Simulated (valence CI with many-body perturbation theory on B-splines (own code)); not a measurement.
The numbers below are computed, except where a source is named.
**Ladder of approximations for Ts104+**

Level of theory: valence CI with perturbative core correlation (CI+MBPT): three valence electrons over a frozen Dirac-Fock core [Ne], a basis of 11 s, 11 p, 9 d, 7 f, 5 g, 2 h, 1 i functions for each j, with the one-electron correlation potential Σ1 (screened to all orders), the two-electron term Σ2, the three-electron term Σ3, Breit, model QED; selected single and double excitations, second order for the rest (own B-spline code, finite nucleus).

The last digits are not significant, and no measured levels were compared; by estimate large intervals hold to a few tenths of a per cent, small ones and those within an open d or f shell to about a per cent. The start configuration was taken from a lighter ion of the sequence.

Each rung adds one term. CI alone is the Dirac-Coulomb CI over the frozen core; QED comes last and gives the full result, which names the levels. Energies are above (3s^2 3p1/2) J=1/2 on the same rung, in eV.

Levels are named by their leading jj configuration (3d3/2^4 stands for four electrons in 3d with j = 3/2), which in mixed levels can hold well under half, so a name can repeat and another be missing. Letters in brackets count levels of one name in rising energy.

| Level | CI alone | Σ1 | Σ2 | Σ3 | Breit | QED | Full |
| --- | --- | --- | --- | --- | --- | --- | --- |
| (3s 3p1/2^2) J=1/2 | 320.0 | -0.61 | -0.24 | +0.04 | +28.36 | -20.96 | 326.6 |
| (3s^2 3p3/2) J=3/2 | 3962.5 | +0.95 | +0.44 | -0.01 | -43.03 | -1.25 | 3919.6 |
| (3s 3p1/2 3p3/2) J=3/2 [a] | 4220.6 | +0.34 | +0.66 | +0.05 | -16.63 | -21.77 | 4183.2 |
| (3s 3p1/2 3p3/2) J=5/2 | 4258.4 | +0.34 | +0.39 | +0.03 | -20.64 | -21.93 | 4216.6 |
| (3s 3p1/2 3p3/2) J=3/2 [b] | 4289.5 | +0.37 | +0.24 | 0.00 | -23.74 | -18.85 | 4247.6 |
| (3s 3p1/2 3p3/2) J=1/2 | 4309.7 | +0.34 | -0.17 | 0.00 | -16.65 | -21.96 | 4271.2 |
| (3s^2 3d3/2) J=3/2 | 4398.6 | +0.45 | -0.52 | -0.09 | -37.57 | -12.74 | 4348.1 |
| (3s 3p1/2 3d3/2) J=3/2 [a] | 4594.8 | -0.17 | +0.36 | +0.01 | -10.96 | -31.57 | 4552.5 |
| (3p1/2^2 3p3/2) J=3/2 | 4622.2 | -0.20 | -0.08 | 0.00 | -0.03 | -38.32 | 4583.5 |
| (3s 3p1/2 3d3/2) J=5/2 | 4642.8 | -0.13 | +0.18 | -0.06 | -20.27 | -30.11 | 4592.4 |
| (3s 3p1/2 3d3/2) J=1/2 | 4696.7 | -0.13 | -0.48 | -0.09 | -15.13 | -30.12 | 4650.8 |
| (3s 3p1/2 3d3/2) J=3/2 [b] | 4718.9 | -0.15 | -0.68 | -0.11 | -11.33 | -32.94 | 4673.7 |
| (3p1/2^2 3d3/2) J=3/2 | 4992.4 | -0.73 | -0.36 | -0.06 | +12.51 | -50.78 | 4952.9 |
| (3s^2 3d5/2) J=5/2 | 5055.7 | +0.99 | -0.05 | -0.10 | -54.53 | -8.14 | 4993.9 |
| (3s 3p1/2 3d5/2) J=5/2 [a] | 5318.6 | +0.38 | +0.10 | -0.09 | -27.19 | -28.85 | 5263.0 |
| (3s 3p1/2 3d5/2) J=7/2 | 5353.6 | +0.38 | -0.11 | -0.08 | -32.66 | -28.85 | 5292.3 |
| (3s 3p1/2 3d5/2) J=5/2 [b] | 5371.2 | +0.38 | -0.08 | -0.16 | -29.53 | -28.86 | 5313.0 |
| (3s 3p1/2 3d5/2) J=3/2 | 5372.4 | +0.38 | -0.23 | -0.09 | -26.65 | -28.92 | 5316.9 |
| (3p1/2^2 3d5/2) J=5/2 | 5706.0 | -0.22 | -0.65 | -0.09 | -0.21 | -49.58 | 5655.2 |

The middle columns are the shifts that each term adds.

Question: How does the ionisation energy move along the ladder, and which term matters most?

Answer: CI alone 22311, + Σ1 22313, + Σ2 22314, + Σ3 22314, + Breit 22248, + QED 22239 eV. The largest step is Breit, -65 eV.

Timing: the run behind this needed 1.8 min of wall time on one thread of Intel Xeon at 2.8 GHz (Skylake/Cascade Lake). The host was shared with other jobs.
